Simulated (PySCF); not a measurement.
Isomers of C4H13NSi. Theory: PBE0-D3(BJ)/def2-SVP geometry optimisation, gas phase (PySCF). Energies are electronic, without zero-point or thermal terms, for one conformer each. No frequencies were run at this level. Point groups hold within 0.08 Å.

Task: Rank from lowest to highest electronic energy at this level (kcal/mol).
A. `CC(C)(C)N[SiH3]` (SiH3(NHtBu))
B. SiHMe2(NHEt) (`[H][Si](C)(C)NCC`)
C. `[CH3:1][CH2:2][CH2:3][N:4]([CH3:5])[SiH3:6]` with C1–C2–C3–N4 -59°, C2–C3–N4–C5 -71°
D. `CN[Si](C)(C)C` (SiMe3(NHMe))
E. SiH3(NEt2) (`[H][Si]([H])([H])N(CC)CC`)
F. `CN(C)[SiH](C)C` (SiHMe2(NMe2))

Result: D (0.0), B (7.2), F (14.6), A (24.4), E (30.9), C (31.5).

Neighbours under 2.5 kcal/mol apart ([H][Si]([H])([H])N(CC)CC and CCCN(C)[SiH3]) can change places with a better method, another conformer or zero-point energy.

```json
{"SMILES": "CN[Si](C)(C)C", "E (Eh)": "-503.92998", "E rel (kcal/mol)": "0.0", "dipole (D)": "0.55", "point group": "–", "A, B, C (MHz)": "3044, 1938, 1905"}
{"SMILES": "[H][Si](C)(C)NCC", "E (Eh)": "-503.91854", "E rel (kcal/mol)": "7.2", "dipole (D)": "0.65", "point group": "C1", "A, B, C (MHz)": "4451, 1533, 1304"}
{"SMILES": "[H][Si](C)(C)N(C)C", "E (Eh)": "-503.90668", "E rel (kcal/mol)": "14.6", "dipole (D)": "0.71", "point group": "C1", "A, B, C (MHz)": "3472, 2033, 1642"}
{"SMILES": "[H][Si]([H])([H])NC(C)(C)C", "E (Eh)": "-503.89108", "E rel (kcal/mol)": "24.4", "dipole (D)": "1.35", "point group": "–", "A, B, C (MHz)": "4286, 1686, 1678"}
{"SMILES": "[H][Si]([H])([H])N(CC)CC", "E (Eh)": "-503.88068", "E rel (kcal/mol)": "30.9", "dipole (D)": "1.09", "point group": "C1", "A, B, C (MHz)": "2623, 2407, 1442"}
{"SMILES": "CCCN(C)[SiH3]", "E (Eh)": "-503.87974", "E rel (kcal/mol)": "31.5", "dipole (D)": "0.99", "point group": "C1", "A, B, C (MHz)": "3947, 1733, 1477"}
```

Task: How do the relative energies change in single points at B3LYP/pcSseg-1 (no added dispersion term) on the same geometries?

Result: 
```tsv
SMILES	PBE0-D3(BJ)/def2-SVP (kcal/mol)	B3LYP/pcSseg-1 (kcal/mol)	shift
CN[Si](C)(C)C	0.0	0.0	0.0
[H][Si](C)(C)NCC	7.2	7.1	-0.1
[H][Si](C)(C)N(C)C	14.6	15.1	+0.5
[H][Si]([H])([H])NC(C)(C)C	24.4	26.2	+1.8
[H][Si]([H])([H])N(CC)CC	30.9	32.0	+1.1
CCCN(C)[SiH3]	31.5	33.0	+1.5
```

Each column counts from its own lowest isomer. The order is unchanged; the largest shift is 1.8 kcal/mol.

Wall-clock times with 19 atoms in the input: B3LYP/pcSseg-1 NMR shielding (6 runs), 15 to 48 s each; PBE0-D3(BJ)/def2-SVP geometry optimisation (6 runs), 33 s to 3.5 min each. They ran on one thread of various AMD EPYC, Arm Neoverse and Intel Xeon processors (where recorded). This isn't a like-for-like benchmark. Some hosts were shared with other jobs.
